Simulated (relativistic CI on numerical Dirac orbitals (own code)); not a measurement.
Electric-dipole transitions in Db LXXXIX

Method of calculation: Dirac-Coulomb-Breit CI, orbitals from a KLI potential per configuration, model QED, unscaled Slater integrals (own radial code, finite nucleus).

Configuration list (outside the closed core [Ne]): 3s2.3p5, 3s2.3p4.3d, 3s.3p6, 3s.3p5.3d, 3s.3p4.3d2, 3p6.3d, 3s2.3p4.4s, 3s2.3p3.3d.4p, 3s2.3p4.4p, 3s.3p4.3d.4s, 3p6.4s, 3s2.3p4.4d, 3s2.3p4.4f, 3p6.4p, 3s.3p5.4s, 3s.3p5.4p, 3p5.3d.4p, 3s.3p5.4d, 3s.3p5.4f, 3s2.3p4.5s, 3s2.3p3.4s.4p, 3s2.3p4.5p, 3s2.3p4.5d, 3s2.3p4.5f, 3s2.3p4.5g, 3s.3p4.4s2, 3s2.3p4.6s, 3s.3p5.5s, 3s2.3p3.3d2, 3s2.3p2.3d3, 3s.3p3.3d3, 3s2.3p2.3d2.4s, 3s2.3p2.3d2.4p, 3s2.3p2.3d2.4d, 3p5.3d2, 3p4.3d3, 3p4.3d2.4s, 3p4.3d2.4p, 3p4.3d2.4d, 3s2.3p3.3d.4s, 3s.3p3.3d2.4s, 3s2.3p2.3d.4s2, 3s2.3p2.3d.4s.4p, 3s2.3p2.3d.4s.4d, 3p5.3d.4s, 3p4.3d.4s2, 3p4.3d.4s.4p, 3p4.3d.4s.4d, 3s2.3p3.4s2, 3s.3p3.3d.4s2, 3s2.3p2.4s2.4p, 3s2.3p2.4s2.4d, 3s2.3p3.4p2, 3s2.3p2.3d.4p2, 3s.3p3.3d.4p2, 3s2.3p2.4s.4p2, 3s2.3p2.4p3, 3s2.3p2.4p2.4d. Double excitations out of closed p, d and f shells are left out; levels of such configurations are missing from the list, as are those of other unlisted configurations, and high levels can miss mixing partners. These lack a partner that the ground configuration has and come out too high: 3s2.3p4.4f, 3s.3p5.4p, 3s.3p5.4d, 3s.3p5.4f, 3s2.3p4.5s.

```
λ vac (nm)                      Lower                       Upper   A (s⁻¹)  log gf  S velocity/length
   0.48769   3s2.3p3.3d2 2G°_7/2 [11]    3s2.3p2.3d3 2F_5/2 [164]  1.54e+14    0.52               0.93
   0.48837   3s2.3p3.3d2 4G°_9/2 [18]    3s2.3p2.3d3 4D_7/2 [266]  8.74e+13    0.40               0.93
   0.48962   3s2.3p3.3d2 2G°_9/2 [30]    3s2.3p2.3d3 2F_7/2 [285]  1.60e+14    0.66               0.91
   0.48991  3s2.3p3.3d2 2H°_11/2 [20]    3s2.3p2.3d3 2G_9/2 [275]  1.52e+14    0.74               0.93
   0.49033      3s2.3p4.3d 2F_7/2 [4]    3s2.3p3.3d2 2D°_5/2 [96]  1.63e+14    0.55               0.97
   0.49103  3s2.3p3.3d2 4G°_11/2 [34]    3s2.3p2.3d3 4F_9/2 [400]  1.21e+14    0.64               0.92
   0.49105      3s2.3p4.3d 2D_3/2 [2]    3s2.3p3.3d2 4P°_1/2 [94]  1.71e+14    0.09               1.00
   0.49167      3s2.3p4.3d 4F_9/2 [9]   3s2.3p3.3d2 4D°_7/2 [158]  1.38e+14    0.60               0.97
   0.49215      3s2.3p4.3d 4D_5/2 [3]    3s2.3p3.3d2 4D°_3/2 [95]  1.19e+14    0.24               0.98
   0.49237      3s2.3p4.3d 2D_3/2 [6]    3s2.3p3.3d2 2D°_3/2 [98]  1.57e+14    0.36               1.01
   0.49280   3s2.3p3.3d2 2G°_9/2 [30]    3s2.3p2.3d3 2G_9/2 [280]  1.28e+14    0.67               0.97
   0.49315      3s2.3p4.3d 2F_7/2 [8]   3s2.3p3.3d2 2D°_5/2 [156]  1.25e+14    0.44               0.98
   0.49322  3s2.3p3.3d2 2H°_11/2 [20]   3s2.3p2.3d3 2H_11/2 [268]  1.69e+14    0.87               0.98
   0.49373        3s2.3p5 2P°_3/2 [1]      3s2.3p4.3d 2P_1/2 [69]  1.89e+14    0.14               1.01
   0.49479      3s2.3p4.3d 2F_7/2 [4]    3s2.3p3.3d2 2F°_7/2 [92]  1.29e+14    0.58               1.01
   0.49495      3s2.3p4.3d 4D_5/2 [3]    3s2.3p3.3d2 2D°_5/2 [91]  6.57e+13    0.16               0.99
   0.49587     3s2.3p4.3d 2D_5/2 [17]   3s2.3p3.3d2 2F°_7/2 [168]  9.48e+13    0.45               1.01
   0.49594      3s2.3p4.3d 2F_7/2 [8]   3s2.3p3.3d2 2F°_7/2 [151]  6.48e+13    0.28               1.00
   0.49594      3s2.3p4.3d 4F_9/2 [9]   3s2.3p3.3d2 2G°_9/2 [153]  5.90e+13    0.34               1.01
   0.49733     3s2.3p4.3d 2D_5/2 [14]   3s2.3p3.3d2 2F°_7/2 [161]  8.11e+13    0.38               1.02
   0.49774  3s2.3p3.3d2 4G°_11/2 [34]   3s2.3p2.3d3 4H_13/2 [377]  7.92e+13    0.61               1.04
   0.49836        3s2.3p5 2P°_3/2 [1]      3s2.3p4.3d 2D_3/2 [68]  7.44e+13    0.04               1.02
   0.49898   3s2.3p3.3d2 2G°_7/2 [11]    3s2.3p2.3d3 2G_7/2 [145]  1.32e+14    0.59               0.99
   0.49913      3s2.3p4.3d 4F_9/2 [9]  3s2.3p3.3d2 4G°_11/2 [142]  6.81e+13    0.48               1.03
   0.49972      3s2.3p4.3d 2F_7/2 [8]   3s2.3p3.3d2 4F°_9/2 [137]  5.24e+13    0.29               1.02
   0.49974        3s2.3p5 2P°_3/2 [1]      3s2.3p4.3d 2D_5/2 [67]  7.23e+13    0.21               1.03
   0.50075   3s2.3p3.3d2 2F°_5/2 [10]    3s2.3p2.3d3 4F_5/2 [141]  8.19e+13    0.27               0.98
   0.51029      3s2.3p4.3d 4D_5/2 [3]    3s2.3p3.3d2 4H°_7/2 [79]  3.11e+13   -0.01               1.02
    1.4757      3s2.3p4.3d 2F_7/2 [4]    3s2.3p3.3d2 2G°_9/2 [30]  4.13e+12    0.13               1.05
    1.4800        3s2.3p5 2P°_3/2 [1]      3s2.3p4.3d 2D_5/2 [17]  4.76e+12   -0.03               1.06
```

Terms are leading LS components. Brackets give the number of a level in order of energy, since labels repeat. The list gives strong lines, with weight on those to low levels, among the lowest 400 of 10092 levels, so that lines to higher ones, which can be the strongest, are missing. Levels whose partners in the same complex of configurations lie outside the list can be far off, and so can their lines. Rates are taken at the computed energies, electric ones in the length gauge. A velocity-to-length ratio far from 1 marks an uncertain rate.

At this charge energies of transitions that change n are usually good to better than 1 %, and those within a shell (Δn = 0) to a few per cent.

LS names give the leading component of a level, which can be under half, so a name can repeat, a term be missing and a line seem to break the LS rules.

Time and hardware: the calculation behind this needed 14 s on one thread of Intel Xeon 6975P-C (Granite Rapids). The host was shared with other jobs, which can slow a run.
